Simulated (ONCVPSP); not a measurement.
**copper ONCV: all-electron and pseudo phase curves**

```
Element                 : Cu
Generator               : ONCVPSP 4.0.1
Type                    : optimised norm-conserving Vanderbilt (ONCV)
Functional              : PBE
Relativity              : scalar-relativistic
Frozen core             : [Ne]
Valence charge          : 19
Reference configuration : 3s2 3p6 3d10 4s1
Partial waves           : 3s+4s: rc 1.30 bohr, ncon 3, nbas 6, qcut 10.1 1/bohr, 2 projectors; 3p: rc 0.95 bohr, ncon 4, nbas 9, qcut 16.7 1/bohr, 2 projectors, debl 1.7 Ha; 3d: rc 0.85 bohr, ncon 5, nbas 10, qcut 18.2 1/bohr, local
Local potential         : the d channel
Core correction         : Teter function, fcfact 5.75, rcfact 1.35
```

In the p channel the program set the typed energies aside and used -2.651, 0.250 Ha.

The phase is arctan(r·R′/R) of the radial function R(r), unwrapped; energies in Ha, scanned from -6 to 5 Ha. A pole is an energy at which the radial function vanishes at the test radius. The pseudo phase is shifted by a multiple of π to meet the all-electron one at the reference energy, and phase errors are pseudo minus all-electron; the curves can meet again beyond the range given. Levels narrower than the energy grid can be missing from the lists of poles.

For each channel, where are the poles, and over which energies does the pseudopotential scatter like the atom?

```tsv
channel	radius (bohr)	reference energy (Ha)	poles, all-electron	poles, pseudo	unbroken range about the reference energy with phases within 0.05 rad	phase error 1 Ha above the reference energy (rad)
s	1.32	-0.17	-3.81	-3.81	the whole range	-0.001
p	0.96	-2.65	0.15	0.15	the whole range	+0.000
d	0.86	-0.19	3.55	3.72	the whole range	+0.002
```

Phases in the d channel:

```tsv
E (Ha)	all-electron	pseudo
-5.96	1.004	1.012
-5.68	0.978	0.986
-5.40	0.949	0.957
-5.12	0.916	0.925
-4.84	0.879	0.888
-4.56	0.836	0.845
-4.28	0.786	0.796
-4.00	0.729	0.740
-3.72	0.661	0.673
-3.44	0.582	0.594
-3.16	0.489	0.501
-2.88	0.379	0.392
-2.60	0.251	0.264
-2.32	0.106	0.117
-2.04	-0.055	-0.045
-1.76	-0.225	-0.217
-1.48	-0.394	-0.389
-1.20	-0.555	-0.552
-0.92	-0.700	-0.699
-0.64	-0.828	-0.828
-0.36	-0.938	-0.938
-0.08	-1.032	-1.032
0.20	-1.112	-1.112
0.48	-1.181	-1.180
0.76	-1.240	-1.238
1.04	-1.291	-1.289
1.32	-1.336	-1.333
1.60	-1.376	-1.372
1.88	-1.412	-1.407
2.16	-1.444	-1.438
2.44	-1.474	-1.466
2.72	-1.501	-1.492
3.00	-1.526	-1.516
3.28	-1.549	-1.539
3.56	-1.572	-1.559
3.84	-1.593	-1.579
4.12	-1.613	-1.598
4.40	-1.633	-1.616
4.68	-1.653	-1.633
4.96	-1.672	-1.650
```

The ONCVPSP run behind this took 4.6 s on one thread (processor not recorded).
